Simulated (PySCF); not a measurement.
Al(Me)(OH)2(PH3) (CH8AlO2P), SMILES P.[Al]([OH])([OH])[CH3] (of its parts, which are bonded in the computed structure), neutral, multiplicity 1.

Coordinates come from a r2SCAN-D4/def2-SVP optimisation. The structure was generated by enumeration; whether it is a known compound was not checked. One conformer was computed; it need not be the lowest.

Two levels are set side by side: PBE/def2-TZVP (PySCF) and r2SCAN/def2-TZVP (PySCF). Same geometry, gas phase. Differences are taken from unrounded values.

```tsv
quantity	r2SCAN	PBE	PBE minus r2SCAN
orbital gap (eV)	5.79	5.25	-0.54
highest occupied level (eV)	-6.42	-6.15	0.27
lowest empty level (eV)	-0.63	-0.89	-0.27
dipole moment (D)	2.83	2.70	-0.13
mean polarisability (bohr³)	72.5	75.5	2.9
```

Rough cost on one machine, each run with all the roots and properties that it gave: r2SCAN against PBE about 4 times.
